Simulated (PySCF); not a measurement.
The aim was a calculation of C₈H₁₀, triplet, at a GFN2-xTB geometry (a higher spin typed on purpose: for a closed-shell molecule this is an excited state) with PySCF with M062X/STO-3G.

Input for PySCF:
```python
from pyscf import gto, scf, dft

mol = gto.Mole()
mol.atom = '''
    C     2.899960    0.087204    0.081802
    C     1.424314    0.015724    0.085286
    C     0.681520    0.663526   -1.050850
    C    -0.677054    0.619710   -1.084243
    C    -1.424314   -0.015724   -0.085286
    C    -2.899960   -0.087204   -0.081802
    C    -0.681520   -0.663526    1.050850
    C     0.677054   -0.619710    1.084243
    H     3.305735   -0.370229   -0.826722
    H     3.235204    1.129737    0.074642
    H     3.325817   -0.413485    0.948327
    H     1.260861    1.150873   -1.816515
    H    -1.209005    1.086965   -1.903431
    H    -3.235204   -1.129737   -0.074642
    H    -3.305735    0.370229    0.826722
    H    -3.325817    0.413485   -0.948327
    H    -1.260861   -1.150873    1.816515
    H     1.209005   -1.086965    1.903431
'''
mol.basis = 'sto-3g'
mol.charge = 0
mol.spin = 2
mol.verbose = 4
mol.build()

mf = dft.UKS(mol)
mf.xc = 'm062x'
mf.max_cycles = 200
mf.conv_tol = 1e-2
mf.kernel()
```

What the program printed (banner, timings and long lists left out):

```
PySCF version 2.14.0

[INPUT] verbose = 4
[INPUT] num. atoms = 18
[INPUT] num. electrons = 58
[INPUT] charge = 0
[INPUT] spin (= nelec alpha-beta = 2S) = 2
[INPUT] symmetry False subgroup None
[INPUT] Mole.unit = angstrom
[INPUT] Symbol           X                Y                Z      unit          X                Y                Z       unit  Magmom
[INPUT]  1 C      2.899960000000   0.087204000000   0.081802000000 AA    5.480130172194   0.164791676967   0.154583376442 Bohr   0.0
[INPUT]  2 C      1.424314000000   0.015724000000   0.085286000000 AA    2.691563375384   0.029714053583   0.161167182260 Bohr   0.0
[INPUT]  3 C      0.681520000000   0.663526000000  -1.050850000000 AA    1.287886148414   1.253882416528  -1.985818697999 Bohr   0.0
[INPUT]  4 C     -0.677054000000   0.619710000000  -1.084243000000 AA   -1.279446631541   1.171082176654  -2.048922322477 Bohr   0.0
[INPUT]  5 C     -1.424314000000  -0.015724000000  -0.085286000000 AA   -2.691563375384  -0.029714053583  -0.161167182260 Bohr   0.0
[INPUT]  6 C     -2.899960000000  -0.087204000000  -0.081802000000 AA   -5.480130172194  -0.164791676967  -0.154583376442 Bohr   0.0
[INPUT]  7 C     -0.681520000000  -0.663526000000   1.050850000000 AA   -1.287886148414  -1.253882416528   1.985818697999 Bohr   0.0
[INPUT]  8 C      0.677054000000  -0.619710000000   1.084243000000 AA    1.279446631541  -1.171082176654   2.048922322477 Bohr   0.0
[INPUT]  9 H      3.305735000000  -0.370229000000  -0.826722000000 AA    6.246933790389  -0.699631413372  -1.562278161153 Bohr   0.0
[INPUT] 10 H      3.235204000000   1.129737000000   0.074642000000 AA    6.113649517097   2.134893522788   0.141052937390 Bohr   0.0
[INPUT] 11 H      3.325817000000  -0.413485000000   0.948327000000 AA    6.284883270423  -0.781373406616   1.792078306530 Bohr   0.0
[INPUT] 12 H      1.260861000000   1.150873000000  -1.816515000000 AA    2.382681971145   2.174834774157  -3.432715851164 Bohr   0.0
[INPUT] 13 H     -1.209005000000   1.086965000000  -1.903431000000 AA   -2.284688333230   2.054066156988  -3.596963287007 Bohr   0.0
[INPUT] 14 H     -3.235204000000  -1.129737000000  -0.074642000000 AA   -6.113649517097  -2.134893522788  -0.141052937390 Bohr   0.0
[INPUT] 15 H     -3.305735000000   0.370229000000   0.826722000000 AA   -6.246933790389   0.699631413372   1.562278161153 Bohr   0.0
[INPUT] 16 H     -3.325817000000   0.413485000000  -0.948327000000 AA   -6.284883270423   0.781373406616  -1.792078306530 Bohr   0.0
[INPUT] 17 H     -1.260861000000  -1.150873000000   1.816515000000 AA   -2.382681971145  -2.174834774157   3.432715851164 Bohr   0.0
[INPUT] 18 H      1.209005000000  -1.086965000000   1.903431000000 AA    2.284688333230  -2.054066156988   3.596963287007 Bohr   0.0

nuclear repulsion = 338.129440030709
number of shells = 34
number of NR pGTOs = 150
number of NR cGTOs = 50
basis = sto-3g
ecp = {}

******** <class 'pyscf.dft.uks.UKS'> ********
method = UKS
initial guess = minao
damping factor = 0
level_shift factor = 0
DIIS = <class 'pyscf.scf.diis.CDIIS'>
diis_start_cycle = 1
diis_space = 8
diis_damp = 0
SCF conv_tol = 0.01
SCF conv_tol_grad = None
SCF max_cycles = 50
direct_scf = True
direct_scf_tol = 1e-13
number electrons alpha = 30  beta = 28
XC library pyscf.dft.libxc version 7.1.2
    S. Lehtola, C. Steigemann, M. J. T. Oliveira, and M. A. L. Marques,  SoftwareX 7, 1–5 (2018)
XC functionals = m062x
    Y. Zhao and D. G. Truhlar,  Theor. Chem. Acc. 120, 215 (2008)
    Y. Zhao and D. G. Truhlar,  Theor. Chem. Acc. 120, 215 (2008)
radial grids:
    Treutler-Ahlrichs [JCP 102, 346 (1995); DOI:10.1063/1.469408] (M4) radial grids

becke partition: Becke, JCP 88, 2547 (1988); DOI:10.1063/1.454033
pruning grids: <function nwchem_prune>
grids dens level: 3
symmetrized grids: False
atomic radii adjust function: <function treutler_atomic_radii_adjust>
small_rho_cutoff = 0
<class 'pyscf.dft.uks.UKS'> does not have attributes  max_cycles
Set gradient conv threshold to 0.1
tot grids = 211024
init E= -308.657305507602

cycle= 1 E= -306.907655270996  delta_E= 1.75  |g|= 0.169  |ddm|= 4.01
cycle= 2 E= -306.93840970208  delta_E= -0.0308  |g|= 0.0698  |ddm|= 0.423
cycle= 3 E= -306.942667903492  delta_E= -0.00426  |g|= 0.0321  |ddm|= 0.136
Extra cycle  E= -306.94364009487  delta_E= -0.000972  |g|= 0.028  |ddm|= 0.0952
converged SCF energy = -306.94364009487  <S^2> = 2.0410312  2S+1 = 3.0272305
```

Q: Diagnose this run.

A: mf.max_cycles is no attribute (max_cycle is), and conv_tol is loose. The run ends without an error, but with the wrong result: -306.94364 Eh against -306.94433 Eh for the correct input (0.435 kcal/mol). Signs: <S^2> 2.04 in place of 2.06. Mend: drop both lines.
```diff
 mf.xc = 'm062x'
-mf.max_cycles = 200
-mf.conv_tol = 1e-2
 mf.kernel()
```
